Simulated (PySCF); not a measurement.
A TDDFT job was run through a driver script with this input:

```
{"job": {"kind": "uv", "xc": "CAM-B3LYP", "basis": "def2-SVPD", "nstates": 8, "ntriplets": 3}, "charge": 0, "multiplicity": 1}
N      0.825723     2.870261     1.032853
C      0.704591     1.758871     0.767431
C      0.601749     0.390944     0.471688
Si     1.993583    -0.669460     1.240330
C     -0.427527    -0.012735    -0.292690
C     -0.640702    -1.440205    -0.673925
F      0.315982    -2.287589    -0.168595
Si    -1.716766     1.201874    -0.964132
F     -2.733135     0.272175    -1.810857
H      2.839574     0.275119     1.973551
H      2.752311    -1.285437     0.157183
H      1.387802    -1.621145     2.165330
H     -1.609191    -1.796085    -0.303256
H     -0.622254    -1.553056    -1.764301
H     -2.527403     1.782020     0.091599
H     -1.151935     2.123392    -1.933618
```

Output:

```
coarse grid: 15168 points
cycle   1  E = -989.1801225436  dE =  1.073e+00  |g| = 7.931e-01  |ddm| = 7.183e+00
cycle   2  E = -989.0401299663  dE =  1.400e-01  |g| = 1.212e+00  |ddm| = 2.765e+00
cycle   3  E = -989.3125295973  dE = -2.724e-01  |g| = 1.347e-01  |ddm| = 1.701e+00
cycle   4  E = -989.3152278943  dE = -2.698e-03  |g| = 8.446e-02  |ddm| = 2.840e-01
cycle   5  E = -989.3166613808  dE = -1.433e-03  |g| = 1.586e-02  |ddm| = 1.397e-01
cycle   6  E = -989.3167132958  dE = -5.191e-05  |g| = 4.762e-03  |ddm| = 3.717e-02
cycle   7  E = -989.3167191559  dE = -5.860e-06  |g| = 1.395e-03  |ddm| = 9.973e-03
final grid: 140488 points
cycle   8  E = -989.4521917235  dE = -2.530e-05  |g| = 4.031e-03  |ddm| = 8.820e-02
cycle   9  E = -989.4521895935  dE =  2.130e-06  |g| = 5.376e-03  |ddm| = 1.345e-02
cycle  10  E = -989.4521952004  dE = -5.607e-06  |g| = 3.806e-04  |ddm| = 6.767e-03
cycle  11  E = -989.4521952243  dE = -2.397e-08  |g| = 2.641e-04  |ddm| = 1.118e-03
cycle  12  E = -989.4521952369  dE = -1.260e-08  |g| = 1.032e-04  |ddm| = 5.831e-04
cycle  13  E = -989.4521952393  dE = -2.392e-09  |g| = 2.344e-05  |ddm| = 1.579e-04
cycle  14  E = -989.4521952395  dE = -1.421e-10  |g| = 9.220e-06  |ddm| = 6.186e-05
converged SCF energy = -989.4521952395

Static polarisability (au): isotropic 103.124, principal 76.198 111.027 122.145

Singlet excitations
state   eV       nm        f      main configurations
  1   5.4872    226.0   0.00002   H-1->L 0.96
  2   5.6470    219.6   0.32073   H->L 0.94
  3   6.3923    194.0   0.00074   H-3->L 0.65, H-2->L 0.16, H->L+1 0.10
  4   6.5447    189.4   0.00049   H->L+1 0.67, H-3->L 0.12
  5   7.1164    174.2   0.00880   H-2->L 0.75, H-3->L 0.19
  6   7.3373    169.0   0.00597   H->L+2 0.90
  7   7.3738    168.1   0.06251   H-4->L 0.67, H-1->L+1 0.12
  8   7.5636    163.9   0.00002   H->L+7 0.28, H->L+3 0.21, H->L+1 0.12

Triplet excitations (Tamm-Dancoff, eV): 3.4022 5.0302 5.9637
```

Method: TDDFT CAM-B3LYP/def2-SVPD, vertical, gas phase, core orbitals frozen in the response in PySCF 2.14.0, density-fitted response routines. Geometry: GFN2-xTB, one conformer, isolated molecule.

Q: Give the mean polarisability in Å³.

A: 103.12 au × 0.148185 = 15.28 Å³.

Q: What is the polarisability anisotropy, √(½[(α1 − α2)² + (α2 − α3)² + (α3 − α1)²])?

A: 41.52 au.

Q: What is the total energy of state 7 at this geometry?

A: -989.45220 + 0.27098 = -989.18122 hartree.

Q: How much of the mean polarisability do the listed states account for?

A: The sum over states Σ f/ΔE² (ΔE in hartree) gives 8.53 au, 8% of the total; the rest comes from higher roots of the same response equations.

Q: What share of the summed oscillator strength falls to the strongest level in this window?

A: State 2 at 220 nm: 0.3207 of 0.3993, or 80%.

Q: Write the structure that the coordinates describe.

A: `N#C/C([SiH3])=C(/CF)[SiH2]F` (C4H7F2NSi2), point group Cs.

The SCF starts on a coarse grid; the energy jumps when the final grid takes over, and dE counts afresh there. H and L stand for HOMO and LUMO.

Hardware: an Arm Neoverse N1 with one thread, on a shared host. Cost: 2.5 min of wall time (grids of density and orbitals included), 1.2 GiB resident at most.

Shape of the structure used: `[N:1]#[C:2]/[C:3]([SiH3:4])=[C:5](/[CH2:6][F:7])[SiH2:8][F:9]`: C3–C5–C6–F7 0°, C3–C5–Si8–F9 180°.
